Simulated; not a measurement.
Reactions of CH6F2SiSn (`C[Si](F)(F)[SnH3]`).

Program: an electronic-structure code. Geometries: PBE0-D4/def2-TZVP. ΔE: electronic, gas phase. CCSD(T)/CBS is the MP2 limit (def2-TZVPP, def2-QZVPP) plus CCSD(T) − MP2 in def2-TZVPP, frozen cores. This one scheme is used for every species. Functionals use def2-TZVPP. B3LYP here is the variant with VWN-RPA as its local correlation; programs differ in this. Elements past krypton have def2 core potentials. For I, Se, Sn outer-core shells are correlated without core-valence functions, which leaves a few kJ/mol of doubt a bond. Scalar relativity is left out up to krypton. Each species was taken in one conformer, which may not be the lowest.

| reaction | CCSD(T)/CBS(def2) (kJ/mol) |
| --- | --- |
| `C[Si](F)(F)[SnH3]` + `O=CO` → `O=C[O][SnH3]` + `C[SiH](F)F` | -38 |
| `C[Si](F)(F)[SnH3]` + `[OH][AlH2]` → `C[Si](F)(F)[O][AlH2]` + `[SnH4]` | -135 |
| `C[Si](F)(F)[SnH3]` + `C#[C][SnH2][F]` → `F[Si](F)(F)[SnH3]` + `C#[C][SnH2][CH3]` | -80 |
| `C[Si](F)(F)[SnH3]` + HI → `C[Si](F)(F)I` + `[SnH4]` | -73 |
| `C[Si](F)(F)[SnH3]` + `CC(C)(C)C` → `CC(C)(C)C[Si](C)(F)F` + `[SnH4]` | ? |
| `C[Si](F)(F)[SnH3]` + `N[SiH2]OCO` → `C[Si](F)(F)CO` + `N[SiH2][O][SnH3]` | -67 |
| `C[Si](F)(F)[SnH3]` + `N=C=O` → `O=C=[N][SnH3]` + `C[SiH](F)F` | -38 |
| `C[Si](F)(F)[SnH3]` + `CI` → `[SnH3][I]` + `C[Si](C)(F)F` | ? |
| `C[Si](F)(F)[SnH3]` + `[CH3][Al]([CH3])[CH2]O` → `[CH3][Al]([CH3])[SnH3]` + `C[Si](F)(F)CO` | -54 |
| `C[Si](F)(F)[SnH3]` + H₂Se → `[SeH][SnH3]` + `C[SiH](F)F` | ? |

Q: Fill in the missing values. (An estimate is asked.)

A: The calculation gave: `C[Si](F)(F)[SnH3]` + `CC(C)(C)C` → `CC(C)(C)C[Si](C)(F)F` + `[SnH4]`: +15.1 kJ/mol; `C[Si](F)(F)[SnH3]` + `CI` → `[SnH3][I]` + `C[Si](C)(F)F`: -161.2 kJ/mol; `C[Si](F)(F)[SnH3]` + H₂Se → `[SeH][SnH3]` + `C[SiH](F)F`: -68.6 kJ/mol.

Largest T1 diagnostic: 0.018, for `N=C=O`.

Wall-clock times of runs on species here (2 to 23 atoms): PBE0-D4/def2-TZVPP single point (26 runs), 0.35 to 15 s each on 2 to 6 threads, plus one NVIDIA H100 GPU for 2 of the runs; PBE0-D4/def2-TZVP vibrational analysis (19 runs), 3.6 s to 4.5 min each on 2 to 4 threads. They ran on various AMD EPYC, Arm Neoverse and Intel Xeon processors (where recorded). Some hosts and some GPUs were shared with other jobs. The program was a development build.
